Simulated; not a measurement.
Reaction (substitution at a C–C bond): `N=CC(F)[SiH3]` + H₂S → `N=CS` + `FC[SiH3]`

Calculated with an electronic-structure code (gas phase, PBE0-D4/def2-TZVP geometries, no zero-point term in ΔE). CCSD(T)/CBS is the MP2 limit (def2-TZVPP, def2-QZVPP) plus CCSD(T) − MP2 in def2-TZVPP, frozen cores. This one scheme is used for every species. DFT in def2-TZVPP. B3LYP here is the variant with VWN-RPA as its local correlation; programs differ in this. One conformer a species, not always the lowest.

`N=CC(F)[SiH3]`:

Cartesian coordinates in Å:
```
N 0.537 1.527 -1.468
C -0.210 0.529 -1.265
C 0.082 -0.655 -0.400
F -0.752 -1.714 -0.751
Si -0.205 -0.242 1.446
H 1.436 1.427 -0.990
H -1.203 0.515 -1.724
H 1.118 -0.982 -0.547
H -1.593 0.247 1.620
H 0.022 -1.466 2.254
H 0.767 0.815 1.825
```

H₂S:

Z-matrix (Å, degrees):
```
S
H 1 1.341
H 1 1.341 2 92.3
```

`N=CS`:

Cartesian coordinates in Å:
```
N -0.433 -0.676 -0.721
C 0.090 -0.202 0.324
S 0.513 1.483 0.509
H -0.599 -1.676 -0.621
H 0.339 -0.771 1.226
H 0.089 1.840 -0.716
```

`FC[SiH3]`:

Cartesian coordinates in Å:
```
F 0.799 -0.865 1.536
C 0.021 0.136 0.963
Si -0.054 -0.082 -0.918
H 0.458 1.104 1.231
H -0.979 0.088 1.407
H -0.896 1.013 -1.470
H -0.661 -1.395 -1.254
H 1.312 0.000 -1.495
```

| level | ΔE (kJ/mol) |
| --- | --- |
| PBE-D4 | -6.2 |
| PBE0-D4 | -1.6 |
| B3LYP-D4 | -1.7 |
| ωB97M-V | 3.3 |
| PBE | -9.0 |
| MP2/def2-TZVPP | 1.7 |
| CCSD/def2-TZVPP | 7.1 |
| MP2/def2-QZVPP | 0.8 |

Question: What does CCSD(T)/CBS give? (Best estimate.)

Answer: The calculation gave: +4.4 kJ/mol. The listed levels differ from it by -10.6, -6.0, -6.1, -1.1, -13.4, -2.7, 2.7, -3.6 kJ/mol.

Largest T1 diagnostic among the species: 0.014.

From PBE to PBE0 (25 % exact exchange), in def2-TZVPP and without D4, ΔE moves by +4.8 kJ/mol. The D4 term adds +4.3 kJ/mol with B3LYP and +2.7 kJ/mol with PBE0; it sums over pairs of atoms, weighted by their polarisabilities, and B3LYP, whose exchange is more repulsive, gets the larger term.

CCSD(T)/CBS has its own doubt, a few kJ/mol and more with outer-core shells, so smaller differences from it don't rank the levels.

Wall times of runs on species here (3 to 11 atoms): PBE0-D4/def2-TZVPP single point (4 runs), 0.25 to 2.3 s each on 2 to 4 threads; B3LYP-D4/def2-TZVPP single point (4 runs), 0.25 to 3.6 s each on 2 to 4 threads; B97M-V/def2-TZVPP single point (3 runs), 0.55 to 8 s each on 2 to 4 threads; CCSD(T)/def2-QZVPP single point (2 runs), 8 s each on 2 threads, plus one NVIDIA H100 GPU for one of the runs; MP2/def2-QZVPP single point (2 runs), 10 to 21 s each on 2 to 4 threads; PBE0-D4/def2-TZVP vibrational analysis (3 runs), 2.9 s to 2.4 min each on 2 to 4 threads. They ran on AMD EPYC 7R13 or Arm Neoverse V2 (where recorded). Some hosts and some GPUs were shared, and the program was a development build.
